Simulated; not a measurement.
Results of a calculation; reference values are marked as such.
Sm2+, configuration [Xe] 4f6 (the NIST ground configuration).

Level of theory: Dirac Kohn-Sham, HCTH/407, spin-unpolarised, spherical densities, finite nucleus; open shells are shared between the two j in proportion to 2j + 1; Fermi nuclear charge, rms radius 5.0819 fm (a radial shooting solver on a logarithmic mesh with Libxc functionals).

Energy parts (Ry):
| part | energy |
|---|---|
| total | -20878.9027 |
| kinetic | 22632.5946 |
| electron-nucleus | -51094.3310 |
| Hartree | 8068.0924 |
| exchange-correlation | -485.2588 |

Orbitals (lengths in bohr, moments of r in powers of bohr):
orbital     occ.  eigenvalue (Ry)   <1/r>      <r^4>      <r>
1s1/2          2        -3427.060   68.77  1.319e-06  0.02275
2s1/2          2        -561.2066   16.35  0.0002114  0.09650
2p1/2          2        -532.2634   16.34  0.0001314  0.08072
2p3/2          4        -487.9574   14.56  0.0001694  0.08734
3s1/2          2        -123.8236   5.947   0.008318   0.2545
3p1/2          2        -111.3314   5.864   0.007606   0.2440
3p3/2          4        -102.3457   5.416   0.009206   0.2567
3d3/2          4        -80.63755   5.293   0.006758   0.2283
3d5/2          6        -78.68093   5.181   0.007171   0.2323
4s1/2          2        -25.41679   2.479     0.2083   0.5788
4p1/2          2        -20.61553   2.374     0.2394   0.5926
4p3/2          4        -18.64021   2.222     0.2894   0.6215
4d3/2          4        -10.72293   2.004     0.4268   0.6634
4d5/2          6        -10.36903   1.966     0.4541   0.6737
4f5/2    2.57143         -1.22831   1.389      4.859   0.9692
4f7/2    3.42857         -1.18725   1.371      5.282   0.9848
5s1/2          2         -4.18242  0.9462      7.302    1.405
5p1/2          2         -2.88946  0.8329      12.33    1.579
5p3/2          4         -2.62458  0.7804      15.48    1.669

The highest occupied level is 4f7/2 at -16.153 eV. For comparison, the ionisation energy in NIST's Atomic Spectra Database is 23.6 eV (semi-empirical). In exact Kohn-Sham theory the highest level is minus the ionisation energy, but local and semilocal functionals leave it too shallow, through self-interaction and a potential that decays too fast; potentials with the right tail come closer. Summed over all electrons, <r^2> = 40.29 bohr^2, which gives a Langevin (diamagnetic) susceptibility term of -31.9 x 10^-6 cm^3/mol.

Beside tabulated values, note that spin-unpolarised runs miss the spin-polarisation part of the exchange energy of open shells.

Time and hardware: the calculation behind this needed 0.22 s of wall time on one thread (processor not recorded).
